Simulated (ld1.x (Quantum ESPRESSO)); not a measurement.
PBE ultrasoft dataset for H, scalar-relativistic all-electron reference.

H (Z = 1), ultrasoft, made with ld1.x (Quantum ESPRESSO) 7.5 (PBE, scalar-relativistic). Core none, reference 1s1. Waves: 1s (bound): rcut 0.95, rcutus 1.30 bohr; 1s channel at 0.05 Ry: rcut 0.95, rcutus 1.30 bohr. Local part: all-electron potential smoothed inside 1.00 bohr (lloc = -1). Core correction: none. Augmentation charge: PSQ, radius 0.75 bohr.

All-electron outer shells of the reference configuration (PBE, scalar-relativistic, ld1.x):

| shell | level (eV) | outermost node (bohr) | outermost maximum (bohr) |
| --- | --- | --- | --- |
| 1s | -6.49 | – | 1.03 |

Does the generator finish with these settings?

Yes, a potential is produced and its reference levels are reproduced.

Estimate the cutoffs (Ry, on a coarse ladder) from which the occupation-weighted sum of valence levels, in a spherical-Bessel basis at the reference potential, stays within 10 and 1 mRy of its value at 400 Ry.

15 Ry and 25 Ry.

Does the potential have ghost states?

No extra level below or beside the all-electron valence levels (s, p, d, f tested).

Is the overlap operator S = 1 + Σ q|β⟩⟨β| positive definite (Bessel basis up to 400 Ry)?

Yes: its lowest eigenvalue is 0.99 (s channel).

The calculation behind this took 0.37 s (wall time) on one thread (processor not recorded).
